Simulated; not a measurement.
Am LIX, 37 electrons, occupied as [Kr] 4d1 (the NIST ground configuration). All-electron calculation, Dirac Kohn-Sham, LB94 model potential, spin-unpolarised, spherical densities, finite nucleus; open shells fill j = l - 1/2 first; Fermi nuclear charge, rms radius 5.9048 fm. Program: a radial shooting solver on a logarithmic mesh with Libxc functionals.

Spin-orbit splittings of the eigenvalues, e(l+1/2) - e(l-1/2), with zeta = 2 splitting/(2l+1) and mean radii in bohr:

| shell | occ. | splitting (eV) | zeta (eV) | <r> j=l-1/2 | <r> j=l+1/2 |
|---|---|---|---|---|---|
| 2p | 6 | 4533 | 3022 | 0.04319 | 0.05380 |
| 3p | 6 | 1084 | 722.7 | 0.1295 | 0.1475 |
| 3d | 10 | 218.9 | 87.57 | 0.1267 | 0.1319 |
| 4p | 6 | 364.8 | 243.2 | 0.2724 | 0.2992 |
| 4d | 1 | 74.48 | 29.79 | 0.2850 | 0.2922 |
| 5p | 0 | 166.2 | 110.8 | 0.4687 | 0.5027 |

Run time: the run behind this needed 0.07 s on one thread (processor not recorded).
